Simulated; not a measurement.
Coupled-cluster diagnostics for Ga(TeMe2)F3 (C2H6F3GaTe).

Geometry of the singlet (PBE-D4/def2-SVP):

| atom | x (Å) | y (Å) | z (Å) |
| --- | --- | --- | --- |
| Ga1 | 1.559 | 0.271 | -1.246 |
| Te2 | -0.803 | 1.159 | -0.229 |
| C3 | -0.060 | 0.720 | 1.763 |
| C4 | -1.551 | -0.852 | -0.562 |
| H5 | 0.580 | -0.175 | 1.651 |
| H6 | -0.915 | 0.552 | 2.441 |
| H7 | 0.537 | 1.590 | 2.092 |
| H8 | -0.720 | -1.528 | -0.289 |
| H9 | -2.456 | -1.015 | 0.051 |
| H10 | -1.780 | -0.938 | -1.640 |
| F11 | 2.795 | 1.494 | -0.906 |
| F12 | 1.181 | -0.098 | -2.941 |
| F13 | 1.634 | -1.181 | -0.185 |

In the def2 sets Te takes a core potential; there is no spin–orbit coupling. Correlated methods freeze 18 core orbitals; core or outer-core shells of Ga, Te are correlated, in sets that lack core-valence functions.

(1) Estimate the CCSD(T) correlation energy, the shares of MP2 and (T), T1 and the reference's ⟨S²⟩ for: charge 0, singlet, own geometry in def2-SVP; and the rough time on 4 threads of Arm Neoverse V1 on a shared host.

## Answers

(1) 
| state | basis | correlation (eV) | MP2 share (%) | (T) share (%) | T1 | ⟨S²⟩ (pure) | wall time |
| --- | --- | --- | --- | --- | --- | --- | --- |
| charge 0, singlet, own geometry | def2-SVP | -34.208 | 95.0 | 2.4 | 0.012 | 0.00 (0.00) | 95 s |
Customary marks for T1 are 0.02 (closed shells), 0.045 (open shells) and about 0.05 (3d metals). T1 stays under 0.02 throughout.
